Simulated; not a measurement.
Results at the PBE0-D4/def2-TZVP geometry: size of the dipole moment (B3LYP/def2-TZVPP) 2.35 D; HOMO energy (ωB97M-V/def2-TZVPP) -10.33 eV; HOMO–LUMO gap (ωB97M-V/def2-TZVPP) 12.43 eV.

Each molecule was computed in one conformer, which needn't be the lowest.

Question: Which molecule gave them?
A. `C=C[Si](N)(O)Cl`
B. `N[Si](N)(Cl)Cl`
C. `C[Si](O)(O)[SiH3]`
D. `CO[SiH2][Se]C`

Answer: B. The others give `CO[SiH2][Se]C`: 2.19, -8.89, 10.75; `C=C[Si](N)(O)Cl`: 3.01, -10.25, 11.62; `C[Si](O)(O)[SiH3]`: 2.55, -9.60, 11.49.

B3LYP here is the variant with VWN-RPA as its local correlation; programs differ in this.

Wall-clock time of a run on species here: PBE0-D4/def2-TZVP vibrational analysis, 4.5 min. It ran on 4 threads of Intel Xeon at 2.5 GHz. Shared host; development build.
